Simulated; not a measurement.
Computed with an electronic-structure code on PBE0-D4/def2-TZVP structures; ΔE is electronic, products minus reactants. CCSD(T)/CBS adds triple-zeta CCSD(T) − MP2 to the extrapolated MP2 energy (def2 sets, frozen cores). This one scheme is used for every species. Functionals use def2-TZVPP. Each species was taken in one conformer, which may not be the lowest.

`NB(Cl)OC=S` + `BO` → `BOB(N)Cl` + `OC=S`  (ligand exchange at a B–O bond)

Is it downhill or uphill in electronic energy at CCSD(T)/CBS, and by how much? (Estimate.)

The calculation gave: Uphill: ΔE = +1.9 kcal/mol.

What do these levels give: ωB97M-V, revPBE, r2SCAN, PBE0, CCSD/def2-TZVPP, CCSD(T)/def2-TZVPP? (Estimate.)

Computed: ωB97M-V 1.7, revPBE 1.4, r2SCAN 1.3, PBE0 1.4, CCSD/def2-TZVPP 2.1, CCSD(T)/def2-TZVPP 2.4 kcal/mol.

Largest T1 diagnostic among the species: 0.018.

At CCSD(T), def2-SVP lies +1.6 kcal/mol from the extrapolated value and def2-TZVPP +0.5 kcal/mol. Leaving LDA and LC-ωPBE aside and taking each functional with its dispersion term where it has one, the values, not all of them listed here, spread over 0.7 kcal/mol, from B97M-V to CAM-B3LYP-D4. In def2-TZVPP, CCSD(T) changes the Hartree–Fock value by +2.0 kcal/mol (the triples alone add +0.3 kcal/mol) and MP2 changes it by +2.2 kcal/mol.

Wall times of runs on species here (5 to 9 atoms): PBE0-D4/def2-TZVPP single point (4 runs), 0.65 to 3.7 s each; PBE0-D4/def2-TZVP vibrational analysis (4 runs), 13 s to 2.3 min each. They ran on 2 to 4 threads of various Arm Neoverse and Intel Xeon processors (where recorded). Some hosts were shared, and the program was a development build.
